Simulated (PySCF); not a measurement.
## Radial density of Cm⁹³⁺ (curium, charge +93)

UHF, [He] 2s1, 2S determinant. All numbers are calculated (PySCF 2.14, scalar relativity by spin-free X2C-1e, in an uncontracted even-tempered set (18 s from 87 bohr⁻², ratio 2.2; 8 p from 130 bohr⁻², ratio 2.4; 5 d from 400 bohr⁻², ratio 2.4; 5 f from 600 bohr⁻², ratio 2.4; 4 g from 890 bohr⁻², ratio 2.4)).

| r (bohr) | 4πr²ρ (e/bohr) | 4πr²(ρα − ρβ) |
| --- | --- | --- |
| 0.0108 | 106.9 | 2.5972 |
| 0.0182 | 49.96 | 0.7228 |
| 0.0306 | 22.79 | 13.7075 |
| 0.0515 | 19.23 | 18.8904 |
| 0.0866 | 4.246 | 4.2454 |
| 0.146 | 0.07119 | 0.0712 |
| 0.245 | 2.836e-05 | 0.0000 |

Densities and radii are taken from the X2C orbitals without a picture-change correction, which distorts them close to the nucleus.
